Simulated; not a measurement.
Results of a calculation; reference values are marked as such.
The argon ion Ar3+, configuration [Ne] 3s2 3p3.

Code: a radial shooting solver on a logarithmic mesh with Libxc functionals. Model: scalar-relativistic Kohn-Sham, SCAN, spin-polarised, spherical densities, finite nucleus; open shells are filled with parallel spins first; meta-GGA in the generalised Kohn-Sham scheme; Fermi nuclear charge, rms radius 3.4274 fm.

Energy parts (Ry):
total: -1052.78816
kinetic: 1058.56433
electron-nucleus: -2461.43592
Hartree: 409.71434
exchange-correlation: -59.63090

Orbitals (lengths in bohr, moments of r in powers of bohr; r(90%) holds 90 % of the orbital's charge):
orbital  occ.  eigenvalue (Ry)     <r^2>  r(90%)
1s up       1        -234.1651  0.009898   0.153
1s down     1        -234.0843  0.009892   0.153
2s up       1        -25.78883    0.2013   0.642
2s down     1        -25.74301    0.2009   0.642
2p up       3        -20.72688    0.1746   0.620
2p down     3        -20.63763    0.1744   0.620
3s up       1         -5.07304     1.895    1.91
3s down     1         -4.60720     1.948    1.94
3p up       3         -3.85273     2.217    2.09

The highest occupied level is 3p up at -52.419 eV. Spin moment in Bohr magnetons: 3. For comparison, the ionisation energy in NIST's Atomic Spectra Database is 59.6 eV (semi-empirical). In exact Kohn-Sham theory the highest level is minus the ionisation energy, but local and semilocal functionals leave it too shallow, through self-interaction and a potential that decays too fast; potentials with the right tail come closer. The electron density at the nucleus is 4354 e/bohr^3 (large components only). The spin density at the nucleus is 0.2475 e/bohr^3 (1s -0.8667, 2s 0.6920, 3s 0.4222). The density falls to 0.001 e/bohr^3 at r = 2.95 bohr. Summed over all electrons, <r^2> = 11.96 bohr^2, which gives a Langevin (diamagnetic) susceptibility term of -9.48 x 10^-6 cm^3/mol.

Empty levels of this run are not shown, since the potential may be unsettled where no density lies.

The run behind this took 0.33 s of wall time on one thread (processor not recorded).
